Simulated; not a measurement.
The mean radii <r> (bohr) of the occupied orbitals of an atom or ion are listed with their occupations. Method: scalar-relativistic Kohn-Sham, PBEsol, spin-polarised, spherical densities, finite nucleus; Fermi nuclear charge, rms radius of each element as measured or else 0.836 A^(1/3) + 0.57 fm; computed with a radial shooting solver on a logarithmic mesh with Libxc functionals.

orbital  occ.      <r>
1s up       1  0.01302
1s down     1  0.01302
2s up       1  0.05461
2s down     1  0.05461
2p up       3  0.05132
2p down     3  0.05132
3s up       1   0.1409
3s down     1   0.1409
3p up       3   0.1458
3p down     3   0.1458
3d up       5   0.1328
3d down     5   0.1328
4s up       1   0.3034
4s down     1   0.3034
4p up       3   0.3278
4p down     3   0.3277
4d up       5   0.3387
4d down     5   0.3385
4f up       7   0.3301
4f down     7   0.3297
5s up       1   0.6089
5s down     1   0.6074
5p up       3   0.6723
5p down     3   0.6712
5d up       5   0.7423
5d down     1   0.7424

Name the element and its charge. Open shells, if any, are filled with parallel spins first.

Answer. Z = 95, americium, charge +21: Am21+ in [Xe] 4f14 5d6. The 1s radius gives Z: for a bare nucleus <r> = (2 gamma + 1)/(2Z) with gamma = sqrt(1 - (Z/c)^2), 0.01285 bohr for Z = 95, and screening makes it slightly larger (0.01302 here). The occupations add up to 74, and the charge is Z minus that.

Cost: the run behind this took 0.27 s on one thread (processor not recorded).
